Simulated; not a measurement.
C2H6ClSi, doublet: at the end structure of a reaction step.

Input (in.yaml):

```yaml
crystal:
  periodic: [false, false, false]
  atoms:
    - {symbol: H, position_ang: [-1.091885, -0.949556, 0.778966]}
    - {symbol: Si, position_ang: [1.186502, -0.472911, 0.051429]}
    - {symbol: Cl, position_ang: [1.092609, -1.593315, -1.673365]}
    - {symbol: C, position_ang: [-0.557884, -0.011742, 0.591240]}
    - {symbol: C, position_ang: [-1.225944, 0.818765, -0.425309]}
    - {symbol: H, position_ang: [1.876085, -1.298423, 1.076265]}
    - {symbol: H, position_ang: [1.982127, 0.743025, -0.241853]}
    - {symbol: H, position_ang: [-0.452988, 0.510192, 1.549927]}
    - {symbol: H, position_ang: [-1.710249, 0.360831, -1.277111]}
    - {symbol: H, position_ang: [-1.098373, 1.893232, -0.430187]}
basis:
  gaussian: {orbitals: def2-SVP}
magnetization: {spin_polarized: true, initial_magnetization: 1}
hamiltonian: {xc: pbe, dispersion: d4}
```

Launched with

```bash
dft run in.yaml --threads 8 --pin off --events-out ev --progress --plain --max-ram 19148MiB
```

Output of the program:

```
Functional definition: PBE
  name "PBE"
  cite "Perdew, Burke & Ernzerhof, Phys. Rev. Lett. 77, 3865 (1996) doi:10.1103/PhysRevLett.77.3865"
  parent pbe
  parameter kappa = 0.804
  parameter beta = 0.06672455060314922
  exchange = pbe_x(kappa = kappa, mu = beta*pi^2/3)
  correlation = pbe_c(beta = beta)
1055 factors; their error is unknown
mean field evaluation 1: about -22543.7254 eV, gradient 3.7e1 eV
mean field evaluation 2: about -22524.5109 eV, gradient 6.4e1 eV
mean field evaluation 4: about -22551.3108 eV, gradient 4.8e0 eV
mean field evaluation 8: about -22551.4280 eV, gradient 2.7e-1 eV
mean field evaluation 16: about -22551.3631 eV, gradient 1.1e-3 eV
mean field -22551.36308815 eV, -828.7473076267 hartree, gradient 2.3e-5 eV, S^2 0.753252; 0 other end points of the search recorded, 0 dependent functions left out
reference -22551.36312156 eV, -828.7473088545 hartree; 25, 24 occupied and 69, 70 virtual orbitals, 1055 factors
Total energy: -22551.58079827 eV, -828.7553083261 hartree
```

The run took about 1.6 s on 8 CPU threads of an Intel Xeon (shared host).
